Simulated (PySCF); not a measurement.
Al(OH)3(PH3) (AlH6O3P), SMILES P.[OH][Al]([OH])[OH] (of its parts, which are bonded in the computed structure), neutral, multiplicity 1.

Coordinates come from a PBE0-D3(BJ)/def2-SVP optimisation. The structure was generated by enumeration; whether it is a known compound was not checked. One conformer was computed; it need not be the lowest.

The numbers are results of C-PCM-ωB97X/def2-SVP in PySCF, not measurements.

The values are the electrostatic part of the solvation free energy, E(continuum) − E(gas) at the gas-phase geometry, in a cavity of scaled van der Waals radii (PySCF's table); cavitation and dispersion terms are not included. A continuum can't describe solvent molecules that bind to the metal. In vacuum the orbital gap is 12.65 eV. The dipole moment in vacuum is 2.89 D.

Computed values in water (ε = 78.36), acetonitrile (ε = 35.69), 2-propanol (ε = 19.26):
| solvent | ε | ΔG(elec) (kcal/mol) | dipole (D) | gap (eV) |
|---|---|---|---|---|
| water | 78.36 | -13.5 | 3.48 | 13.00 |
| acetonitrile | 35.69 | -13.3 | 3.47 | 13.00 |
| 2-propanol | 19.26 | -13.0 | 3.45 | 13.00 |
